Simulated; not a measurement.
Reactions of `[OH][GeH]([OH])[SiH3]`.

Gas-phase electronic energies from the program, PBE0-D4/def2-TZVP geometries. CCSD(T)/CBS is the MP2 limit (def2-TZVPP, def2-QZVPP) plus CCSD(T) − MP2 in def2-TZVPP, frozen cores. This one scheme is used for every species. Elements past krypton have def2 core potentials. For Br, Ge, I outer-core shells are correlated without core-valence functions, which leaves a few kJ/mol of doubt a bond. Scalar relativity is left out up to krypton. Each species was taken in one conformer, which may not be the lowest. Close contacts that the SMILES don't draw, and that count in the energies: Cl···B 2.39 Å in `CBC(F)Cl`.

(1) Order these by ΔE at CCSD(T)/CBS, lowest first. (Best estimate.)
A. `[OH][GeH]([OH])[SiH3]` + `FC[SiH2]Br` → `[SiH3]C[SiH2]Br` + `[OH][GeH]([OH])[F]`
B. `[OH][GeH]([OH])[SiH3]` + `NC(O)O` → `OC(O)N[SiH3]` + `[OH][GeH2][OH]`
C. `[OH][GeH]([OH])[SiH3]` + `C[SiH](O)S` → `C[SiH](S)O[SiH3]` + `[OH][GeH2][OH]`
D. `[OH][GeH]([OH])[SiH3]` + `[OH][Al]([F])[Cl]` → `[OH][GeH]([F])[SiH3]` + `[OH][Al]([OH])[Cl]`
E. `[OH][GeH]([OH])[SiH3]` + `FCI` → `[SiH3]I` + `[OH][GeH]([OH])[CH2]F`
F. `[OH][GeH]([OH])[SiH3]` + `C=C(N)[SiH3]` → `[OH][GeH]([SiH3])[SiH3]` + `C=C(N)O`
G. `[OH][GeH]([OH])[SiH3]` + `CBC(F)Cl` → `CBC([SiH3])Cl` + `[OH][GeH]([OH])[F]`

Largest T1 diagnostic: 0.013, for `[OH][GeH]([OH])[SiH3]`.

Answers

(1) A (-2.07 eV), G (-1.67 eV), E (-1.06 eV), C (-0.96 eV), B (-0.28 eV), D (+0.08 eV), F (+0.64 eV).

Wall times of runs on species here (5 to 13 atoms): PBE0-D4/def2-TZVPP single point (20 runs), 0.75 to 6.5 s each on 2 to 4 threads; CCSD(T)/def2-TZVPP single point (20 runs), 1.7 s to 6.6 min each on 2 to 4 threads, plus one NVIDIA H100 GPU for 2 of the runs. They ran on various AMD EPYC, Arm Neoverse and Intel Xeon processors (where recorded). Some hosts and some GPUs were shared with other jobs. The program was a development build.
